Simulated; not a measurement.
All-electron atom: the cobalt ion Co+ in [Ne] 3s1 3p6 3d8 4s1 (not the ground configuration). Method: non-relativistic Kohn-Sham, LDA (Slater exchange, Perdew-Wang correlation), spin-polarised, spherical densities, point nucleus; open shells are filled with parallel spins first; computed with a radial shooting solver on a logarithmic mesh with Libxc functionals.

Local quantities along the radius. ELF = 1/(1 + alpha^2) is the electron localisation function; alpha = (tau - tau_W)/tau_unif compares the Pauli kinetic energy density with that of the uniform gas (summed over spins).

r (bohr)    ELF    alpha
0.004779  1.000  0.01844
0.006223  1.000  0.02049
0.008168  0.999  0.02361
0.01064   0.999  0.02829
0.01396   0.999  0.03611
0.01818   0.998  0.04922
0.02386   0.994  0.07463
0.03132   0.984   0.1279
0.04078   0.943   0.2467
0.05353   0.771   0.5450
0.0697    0.437    1.135
0.09149   0.285    1.585
0.1201    0.443    1.121
0.1564    0.712   0.6358
0.2053    0.810   0.4843
0.2673    0.681   0.6842
0.3508    0.269    1.648
0.4605    0.268    1.651
0.5996    0.613   0.7942
0.787     0.730   0.6089
1.025     0.632   0.7634
1.345     0.372    1.298
1.752     0.196    2.029
2.299     0.210    1.940
3.018     0.347    1.371
3.929     0.429    1.153
5.158     0.323    1.447
6.716     0.100    3.007

On this mesh the ELF has minima near r = 0.091, 0.40, 2.0 bohr, which separate the shells, and maxima near 0.21 (0.81), 0.79 (0.73), 3.9 (0.43).

Self-consistent cycle (total energy in hartree, residual of the potential): 1: -1375.049535, 3e+00; 2: -1376.202872, 1e+00; 3: -1376.495914, 4e-01; 4: -1376.486323, 3e-01; 5: -1376.501677, 2e-01; 6: -1376.513784, 3e-02; 7: -1376.513945, 6e-03; 8: -1376.513954, 1e-04; 9: -1376.513954, 1e-05; 10: -1376.513954, 6e-05; 11: -1376.513954, 2e-07; 12: -1376.513954, 2e-07; 13: -1376.513954, 2e-08; 14: -1376.513954, 7e-09; 15: -1376.513954, 1e-09.

Run time: the calculation behind this took 0.16 s on one thread (processor not recorded).
